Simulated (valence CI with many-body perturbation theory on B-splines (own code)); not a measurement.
## Sg32+: E2, M1 decay

Calculated by configuration interaction combined with many-body perturbation theory (CI+MBPT): six valence electrons over a frozen Dirac-Fock core [Xe] 4f14, a basis of 7 s, 7 p, 8 d, 6 f, 4 g, 1 h functions for each j, with the one-electron correlation potential Σ1, the two-electron term Σ2, the three-electron term Σ3, Breit, model QED; selected CI, second order for the rest, scaled by the run's own slope (own B-spline code, finite nucleus).

No measured spectrum was set against this ion. As an estimate, large intervals hold to a few tenths of a per cent, small ones and those within an open d or f shell to about a per cent. Not all symmetries were solved, so the list stops early. Among the levels kept, up to 460 cm⁻¹ of a level comes from second order outside the variational space, and about a tenth of that is noise between levels of different J, which matters for small intervals. Only levels of the ground parity were solved; by the run's estimate the other parity begins above the list, which can be wrong where configurations are misplaced.

Lines 1 to 8 of 8 in falling wavelength, among levels below 225110 cm⁻¹, chosen from the decays that carry over 1 % of a level's rate. Wavelengths and rates use the calculated energies. Electric multipoles are in the length gauge, E1 and E2 with the static RPA response of the core. S is in atomic units (e²a₀⁴ for E2 and M2, e²a₀⁶ for E3), for M1 in squared Bohr magnetons. Weak lines are less certain than strong ones. Lines between different terms over intervals too small for the method are left out, as are lines whose strength nearly cancels. The highest levels of a list are the least certain.

Levels are named by their leading jj configuration (3d3/2^4 stands for four electrons in 3d with j = 3/2), which in mixed levels can hold well under half, so a name can repeat and another be missing.

```tsv
λ vac (Å)	Upper	Lower	Type	A (s⁻¹)	S (a.u.)
5950	(5d3/2^4 5d5/2^2) J=2	(5d3/2^4 5d5/2^2) J=4	E2	3.73e-03	1.24e-01
2321	(5d3/2^4 5d5/2^2) J=0	(5d3/2^4 5d5/2^2) J=2	E2	1.57e+00	9.46e-02
663.5	(5d3/2^3 5d5/2^3) J=1	(5d3/2^4 5d5/2^2) J=0	M1	2.75e+04	8.93e-01
546.9	(5d3/2^3 5d5/2^3) J=3	(5d3/2^4 5d5/2^2) J=2	M1	5.44e+04	2.31e+00
516.0	(5d3/2^3 5d5/2^3) J=1	(5d3/2^4 5d5/2^2) J=2	M1	2.05e+05	3.13e+00
500.8	(5d3/2^3 5d5/2^3) J=3	(5d3/2^4 5d5/2^2) J=4	M1	1.48e+05	4.81e+00
492.7	(5d3/2^3 5d5/2^3) J=4	(5d3/2^4 5d5/2^2) J=4	M1	1.82e+05	7.26e+00
448.5	(5d3/2^3 5d5/2^3) J=5	(5d3/2^4 5d5/2^2) J=4	M1	4.10e+04	1.51e+00
```

Cost: the calculation behind this took 37 min (wall time) on one thread of Intel Xeon at 2.3 GHz. The host was shared, so the time is rough.
